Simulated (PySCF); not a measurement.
Saddle point of CH8FNSi, closed shell (CH₇NSi ([CH3][SiH2][NH2]) + HF → SiNH₄F ([NH2][SiH2][F]) + CH₄; bonds formed: Si1–F7, C2–H6; bonds broken: Si1–C2, H6–F7), PBE0-D4/def2-TZVP structure:

```csv
atom,x (Å),y (Å),z (Å)
Si1,-0.1428,0.6747,0.2798
C2,0.5837,-1.2802,0.5514
H3,-0.9972,1.0189,1.4368
H4,1.2148,1.1778,0.6702
N5,-0.2623,1.3736,-1.2572
H6,-0.6418,-1.0503,0.0896
F7,-1.6467,-0.5027,-0.2850
H8,0.8725,-1.1291,1.5917
H9,1.4504,-1.2353,-0.1050
H10,0.1890,-2.3058,0.4930
H11,0.4285,2.0185,-1.5971
H12,-1.0481,1.2402,-1.8680
```

Energies are electronic, without zero-point energy. Barriers and step energies count from the start structure reached by relaxing down the imaginary mode; all methods use the PBE0-D4 structures, on which another method's saddle can fall below an end. PySCF 2.14 with density fitting (its default auxiliary sets; JK sets also for MP2 and CCSD(T)); basis: def2-TZVPP, with def2-QZVPP for the basis limit; cores frozen in the correlated methods. B3LYP uses VWN-RPA correlation. Extrapolation: Hartree–Fock as exp(−7.88 √X), correlation as X^−2.97.

| method | barrier (kcal/mol) | step energy (kcal/mol) |
| --- | --- | --- |
| SPW92 | ? | -19.56 |
| PBE-D4 | 35.09 | -23.49 |
| r2SCAN-D4 | 36.06 | -27.23 |
| PBE0-D4 | ? | -24.71 |
| B3LYP-D4 | 40.93 | -28.05 |
| BHLYP-D4 | 44.60 | -30.11 |
| wB97M-V | 38.67 | -27.91 |
| HF | 54.15 | -36.90 |
| MP2 | ? | -27.57 |
| CCSD | 44.01 | -29.13 |
| CCSD(T) | 41.89 | -27.90 |

Task: Fill in the withheld barriers. (To be estimated.)

Result: The calculation gives: PBE0-D4 38.65; SPW92 29.02; MP2 40.45 kcal/mol. Each is the energy of the saddle less that of the start structure, by the same method.

For comparison, the barrier by CCSD(T) at an estimated basis limit (MP2 extrapolated from triple and quadruple zeta, plus CCSD(T) − MP2 in triple zeta) is 41.34 kcal/mol.

No T1 diagnostic of these runs exceeds 0.012.

Labels in which every atom is bracketed show which atoms are joined, not bond orders.

For scale, one of the runs: CCSD(T)/def2-TZVPP, 247 basis functions, launched by `OMP_NUM_THREADS=4 python run.py`. The run took 7.4 min on 4 CPU threads of an AMD EPYC 9R45 (shared host), with 5.4 GiB of host memory at its peak.
